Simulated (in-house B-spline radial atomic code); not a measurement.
Ionisation energies with and without relativity, with size and susceptibility from the Dirac run. Dirac energy differences include first-order Breit, QED and recoil terms. NIST's values go from ground level to ground level; the uncertainty of those that are theory runs from under 0.1 % in few-electron ions to several per cent in heavy many-electron ones. Computed with an all-electron radial atomic-structure program (B-spline basis): non-relativistic Hartree-Fock and Dirac-Hartree-Fock, averages of the configuration (point nuclei without relativity, finite nuclei with it).

| ion | configuration | configuration after | ionisation non-relativistic (eV) | ionisation Dirac Breit and QED (eV) | tabulated value (eV) | tabulated kind | radius at density 0.001 (bohr) | diamagnetic susceptibility (10⁻⁶ cm³/mol) |
| --- | --- | --- | --- | --- | --- | --- | --- | --- |
| B+ | [He] 2s2 | [He] 2s1 | 23.445 | 23.449 | 25.15483 | measured | 3.351 | -6.282 |
| Mg+ | [Ne] 3s1 | [He] 2s2 2p6 | ? | ? | ? | measured | ? | ? |
| Ni+ | [Ar] 3d9 | [Ar] 3d8 | 16.784 | 16.612 | 18.16884 | measured | 3.226 | -15.169 |
| Te+ | [Kr] 4d10 5s2 5p3 | [Kr] 4d10 5s2 5p2 | 17.148 | 17.187 | 18.6 | measured | 4.282 | -39.644 |
| Ir+ | [Xe] 4f14 5d7 6s1 | [Xe] 4f14 5d7 | ? | ? | ? | semi-empirical | ? | ? |
| Es+ | [Rn] 5f11 7s1 | [Rn] 5f11 | 9.609 | 11.383 | 12.2 | semi-empirical | 4.45 | -54.707 |
| Sg+ | [Rn] 5f14 6d3 7s2 | [Rn] 5f14 6d3 7s1 | 12.238 | 15.838 | 17.1 | semi-empirical | 4.503 | -57.842 |

Question: Fill in the row of Mg+.

Answer: ionisation non-relativistic (eV): 14.721; ionisation Dirac Breit and QED (eV): 14.741; tabulated value (eV): 15.03527; radius at density 0.001 (bohr): 3.841; diamagnetic susceptibility (10⁻⁶ cm³/mol): -11.065.

Question: Fill in the row of Ir+.

Answer: ionisation non-relativistic (eV): 13.605; ionisation Dirac Breit and QED (eV): 15.668; tabulated value (eV): 17; radius at density 0.001 (bohr): 4.112; diamagnetic susceptibility (10⁻⁶ cm³/mol): -41.507.

Run times: 28 timed runs behind this took 0.02 to 3.4 s of wall time each (median 0.27 s), on one thread (processor not recorded).
